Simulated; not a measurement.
The gradient vanishes at this geometry of WH3F3.

```xyz
7

W      0.0000     0.0000    -0.2492
H      1.0264     0.0000     1.0927
H     -0.5132     0.8889     1.0927
H     -0.5132    -0.8889     1.0927
F      1.7157     0.0000    -1.0096
F     -0.8579     1.4858    -1.0097
F     -0.8579    -1.4858    -1.0097
```
Charge 0, spin multiplicity 1.

Problem. A frequency calculation with PBE/def2-TZVP with def2 ECPs, restricted follows. What does it show?

Solution. Minimum. Vibrational wavenumbers (cm⁻¹): 166, 166, 220, 482, 641, 641, 675, 716, 716, 980, 980, 1136, 2008, 2008, 2043. Another start of this set ends 4.07 kcal/mol lower at this level (six-coordinate with largest angles of 165° and 163°, trans F/F, F/H; that end against this one: F–W 1.84/1.93 against 1.88 Å; H–W 1.68/1.71/1.74 against 1.69 Å; sorted bond angles differing by up to 58°; Cs). Spin–orbit coupling is left out, which matters for heavy atoms.
